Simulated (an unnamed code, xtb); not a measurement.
# Ranking isomers of CH5AlF2Si

5 gas-phase structures of CH5AlF2Si, found in a search over its isomers (lower ones may exist). Each was relaxed with GFN2-xTB:

A. `C[Si@H](F)[AlH][F]`, a singlet
B. `[F][Al]([F])[CH2][SiH3]`, a singlet
C. `C[SiH2][Al]([F])[F]`, a singlet
D. `[CH3][Al]([F])[SiH2]F`, a singlet
E. a singlet given by its coordinates

E (Å):

```yaml
atoms:
  - { symbol: C, position_ang: [0.8809, 0.9080, 0.4869] }
  - { symbol: Al, position_ang: [0.6053, -1.1488, 0.4948] }
  - { symbol: F, position_ang: [-0.6091, -0.7973, -0.9187] }
  - { symbol: F, position_ang: [-0.3214, -1.8411, 1.6734] }
  - { symbol: Si, position_ang: [-0.2697, 0.9636, -0.9827] }
  - { symbol: H, position_ang: [-1.6462, 1.4252, -0.8942] }
  - { symbol: H, position_ang: [0.5185, 1.5141, 1.3205] }
  - { symbol: H, position_ang: [1.6670, -1.9944, -0.1901] }
  - { symbol: H, position_ang: [0.2373, 1.0143, -2.3448] }
  - { symbol: H, position_ang: [1.8754, 1.2881, 0.2487] }
```

Close contacts (Å): C1–Al2 2.08, C1–Si5 1.87, Al2–F3 1.90, Al2–F4 1.65, F3–Si5 1.79, C1–H7 1.09, C1–H10 1.09, Al2–H8 1.52, Si5–H6 1.45, Si5–H9 1.45.

Make a reasoned guess at their ranking by r2SCAN-D4/def2-SVP single-point energy.

Calculated order at r2SCAN-D4/def2-SVP: B (0.0), C (1.3), E (8.1), D (22.3), A (22.8) kcal/mol. Less than 1 kcal/mol parts D and A, so the order within that pair means little.

Energies above the lowest of each column, in kcal/mol; the last columns are at PBE-D3(BJ)/def2-SVP geometries and were run for some of them only (a dash: not run or not comparable):

```json
{"structure": "B", "GFN2-xTB": "6.3", "HF/STO-3G": "0.0", "r2SCAN-D4/def2-SVP": "0.0", "PBE-D3(BJ)/def2-SVP": "0.6", "CCSD(T)/def2-SVP + ΔMP2/def2-TZVPP": "0.0"}
{"structure": "C", "GFN2-xTB": "0.0", "HF/STO-3G": "0.5", "r2SCAN-D4/def2-SVP": "1.3", "PBE-D3(BJ)/def2-SVP": "0.0", "CCSD(T)/def2-SVP + ΔMP2/def2-TZVPP": "2.4"}
{"structure": "E", "GFN2-xTB": "10.9", "HF/STO-3G": "0.9", "r2SCAN-D4/def2-SVP": "8.1", "PBE-D3(BJ)/def2-SVP": "5.8", "CCSD(T)/def2-SVP + ΔMP2/def2-TZVPP": "8.5"}
{"structure": "D", "GFN2-xTB": "21.4", "HF/STO-3G": "20.9", "r2SCAN-D4/def2-SVP": "22.3", "PBE-D3(BJ)/def2-SVP": "–", "CCSD(T)/def2-SVP + ΔMP2/def2-TZVPP": "–"}
{"structure": "A", "GFN2-xTB": "18.5", "HF/STO-3G": "22.3", "r2SCAN-D4/def2-SVP": "22.8", "PBE-D3(BJ)/def2-SVP": "–", "CCSD(T)/def2-SVP + ΔMP2/def2-TZVPP": "–"}
```

CCSD(T)/def2-SVP + ΔMP2/def2-TZVPP puts B lowest of those it was run on; GFN2-xTB picks C, PBE-D3(BJ)/def2-SVP picks C. Flexible structures stand in one conformer each, not always the lowest. Frequencies (PBE-D3(BJ)/def2-SVP) were run for B, C, E alone. ΔMP2 is the change of the MP2 energy from the smaller to the larger basis.

Over these structures GFN2-xTB departs from r2SCAN-D4/def2-SVP by 3.2 kcal/mol on average once a common shift is removed. The r2SCAN-D4/def2-SVP energy: about 2 s on a shared host (unnamed code).

Hardware used for the timed runs behind this: 2 threads of Arm Neoverse V1. The machines were shared, and the unnamed code was a development build.
